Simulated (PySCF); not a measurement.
Species: C7H7 (doublet state).
Structure used (GFN2-xTB), in Å, numbered top down from 1:
```
atom  x, y, z in Å
C1     3.6039    0.1375    0.7010
C2     2.5183    0.3588    0.1687
C3     1.3989    0.6278   -0.4535
C4     0.2127    0.8341   -0.9621
C5    -1.0444    0.4281   -0.3421
C6    -2.2088    0.6891   -0.9349
C7    -0.9481   -0.2824    0.9732
H8     4.5003   -0.0750    1.1994
H9     0.1172    1.3459   -1.9170
H10   -2.2668    1.2001   -1.8813
H11   -3.1455    0.3994   -0.4901
H12   -1.9347   -0.5467    1.3446
H13   -0.3535   -1.1890    0.8663
H14   -0.4501    0.3519    1.7057
```

The hyperfine couplings belong to this conformer and change with its torsions.

Identity: `[CH]=C=C=CC(=C)C` [radical].

Level of theory: UKS B3LYP, pcH-1 on C H, non-relativistic, mean-field spin-orbit, GIAO (PySCF). One conformer (not necessarily the lowest) at the GFN2-xTB geometry, without solvent, vibrations or thermal averaging. Couplings are sensitive to structure, and on GFN2-xTB geometries they can be far from those on DFT ones. Stability of the SCF solution: not tested. ⟨S²⟩ is 0.783 where a pure state has 0.75.

(1) Break the g tensor into its mass correction, gauge correction and orbital-Zeeman/spin–orbit terms.

(2) What effective moment and Curie constant follow for a powder?

(3) What are the electron Larmor frequencies g μB B/h along the three axes at 1200 mT?

(4) In a frozen sample, at which fields do the three g values resonate at 9.5, 34, 94 and 263 GHz (hyperfine left aside), and which band first spreads them over more than twice a line width of 1.0 mT?

## Answers

(1) 
| Δg (ppm) | 1 | 2 | 3 |
| --- | --- | --- | --- |
| relativistic mass correction | -146 | -146 | -146 |
| gauge correction | 34 | -2 | 18 |
| orbital Zeeman/spin–orbit | -757 | -16 | 699 |
| total | -869 | -164 | 571 |

So g = 2.00145, 2.00216, 2.00289 and g_iso = 2.00217; the tensor is rhombic: the two nearest values differ by 49 % of g3 − g1. Axes: g1 points within 1° of the C3–C4 bond.

(2) With the mean of g² = 4.0087 and S(S+1) = 0.75: μ_eff = √(⟨g²⟩S(S+1)) = 1.734 μB and χT = 0.12505·⟨g²⟩·S(S+1) = 0.376 cm³ K/mol (cgs; spin-Hamiltonian part alone).

(3) 33.6153, 33.6272, 33.6395 GHz for g1, g2 and g3, a range of 24.2 MHz.

(4) 
```json
{"band": "X", "GHz": "9.5", "B(g3) mT": "338.89", "B(g2) mT": "339.01", "B(g1) mT": "339.13", "spread mT": "0.24"}
{"band": "Q", "GHz": "34.0", "B(g3) mT": "1212.86", "B(g2) mT": "1213.30", "B(g1) mT": "1213.73", "spread mT": "0.87"}
{"band": "W", "GHz": "94.0", "B(g3) mT": "3353.20", "B(g2) mT": "3354.43", "B(g1) mT": "3355.61", "spread mT": "2.41"}
{"band": "J", "GHz": "263.0", "B(g3) mT": "9381.82", "B(g2) mT": "9385.26", "B(g1) mT": "9388.57", "spread mT": "6.75"}
```

The spread grows in proportion to the frequency. W band is the first where it exceeds 2.0 mT.

Largest spin populations (Mulliken): C3 (+0.74), C1 (+0.66), C2 (-0.29) and C4 (-0.16). The positive populations add up to 1.53 and the negative ones to -0.53, together 2S = 1.

The HOMO–LUMO gaps are 3.83 eV among the α and 3.75 eV among the β orbitals.

Hardware: one thread of an Arm Neoverse V1, shared host. Cost: 53 s (with the writing of density and orbital grids), 0.96 GiB resident at most.
